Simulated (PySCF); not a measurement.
Job file and geometry (Å, from GFN2-xTB) of an NMR shielding run on `CCO[C@H](CF)CBr`, C₅H₁₀BrFO, PySCF 2.14.0, density-fitted response routines, GIAO PBE0/pcSseg-1 NMR shielding, non-relativistic, gas phase; density fitting, a coarse starting grid and PySCF grid level 2 are the driver's defaults:

```
$ OMP_NUM_THREADS=1 python probes_run.py task.json out

{"job": {"kind": "nmr", "xc": "PBE0", "basis": "pcSseg-1"}, "charge": 0, "multiplicity": 1}
C      2.737156     0.127842     0.334823
C      1.425858     0.234263    -0.424624
O      0.381453    -0.191005     0.440267
C     -0.881307    -0.328135    -0.164892
C     -1.544505     1.022466    -0.470447
F     -1.020183     1.573919    -1.611360
C     -1.708221    -1.123009     0.841053
Br    -3.416510    -1.665980     0.115151
H      2.710407     0.764075     1.214884
H      2.900742    -0.897705     0.653736
H      3.556554     0.438653    -0.306353
H      1.444390    -0.407236    -1.317964
H      1.256897     1.268338    -0.748846
H     -0.790445    -0.887314    -1.112579
H     -1.365768     1.729916     0.345815
H     -2.617081     0.904059    -0.651430
H     -1.174206    -2.029763     1.119805
H     -1.903992    -0.527066     1.731303
```

Q: Write the output of this run.

A: 
```
coarse grid: 68432 points
cycle   1  E = -2944.6415505219  dE = -3.868e-01  |g| = 9.626e-01  |ddm| = 3.628e+00
cycle   2  E = -2944.5532738622  dE =  8.828e-02  |g| = 1.069e+00  |ddm| = 1.341e+00
cycle   3  E = -2944.7253599071  dE = -1.721e-01  |g| = 2.430e-01  |ddm| = 1.016e+00
cycle   4  E = -2944.7345830978  dE = -9.223e-03  |g| = 4.983e-02  |ddm| = 1.760e-01
cycle   5  E = -2944.7349254902  dE = -3.424e-04  |g| = 1.391e-02  |ddm| = 4.030e-02
cycle   6  E = -2944.7349580504  dE = -3.256e-05  |g| = 3.665e-03  |ddm| = 1.095e-02
cycle   7  E = -2944.7349598837  dE = -1.833e-06  |g| = 9.537e-04  |ddm| = 3.303e-03
final grid: 145648 points
cycle   8  E = -2944.7348976308  dE =  5.731e-08  |g| = 1.294e-03  |ddm| = 2.770e-03
cycle   9  E = -2944.7348973212  dE =  3.096e-07  |g| = 1.855e-03  |ddm| = 2.619e-03
cycle  10  E = -2944.7348979608  dE = -6.395e-07  |g| = 1.436e-04  |ddm| = 1.540e-03
cycle  11  E = -2944.7348979653  dE = -4.495e-09  |g| = 1.536e-05  |ddm| = 1.103e-04
cycle  12  E = -2944.7348979653  dE = -5.002e-11  |g| = 5.726e-06  |ddm| = 1.991e-05
converged SCF energy = -2944.7348979653

GIAO shielding tensors (ppm)
atom      isotropic    diamagn.    paramagn.     s11        s22        s33       span
  0 C      168.556     246.860     -78.304    152.670    166.699    186.298     33.628
  1 C      114.872     245.687    -130.816     81.080     99.884    163.651     82.571
  2 O      256.393     400.618    -144.225    220.945    243.863    304.372     83.427
  3 C      101.420     242.255    -140.835     78.747     88.914    136.599     57.851
  4 C       95.079     243.024    -147.945     59.424     81.082    144.733     85.309
  5 F      418.739     474.456     -55.717    373.992    404.492    477.732    103.740
  6 C      146.686     245.167     -98.481    114.919    148.394    176.746     61.827
  7 Br    2388.615    3121.584    -732.969   1983.353   2171.638   3010.853   1027.500
  8 H       30.290      29.634       0.656     26.260     28.770     35.841      9.580
  9 H       30.354      29.496       0.859     26.310     28.942     35.811      9.502
 10 H       30.702      27.506       3.197     26.622     27.685     37.800     11.178
 11 H       28.125      31.508      -3.383     23.890     28.181     32.303      8.412
 12 H       27.365      31.682      -4.317     21.146     29.491     31.457     10.311
 13 H       27.852      30.924      -3.072     24.724     27.811     31.020      6.295
 14 H       27.023      29.831      -2.808     23.693     28.112     29.265      5.571
 15 H       26.207      28.513      -2.307     20.243     26.453     31.925     11.682
 16 H       28.190      29.107      -0.917     20.723     28.606     35.242     14.519
 17 H       28.691      29.091      -0.400     22.321     28.709     35.043     12.721
```

Relativistic effects, spin–orbit coupling among them, are left out; they matter for Br and for the light atoms bonded to it.

Size and cost of the density-fitted run: 210 basis functions, 92 s wall time on 1 thread of an Arm Neoverse N1, shared host; peak memory 0.91 GiB.
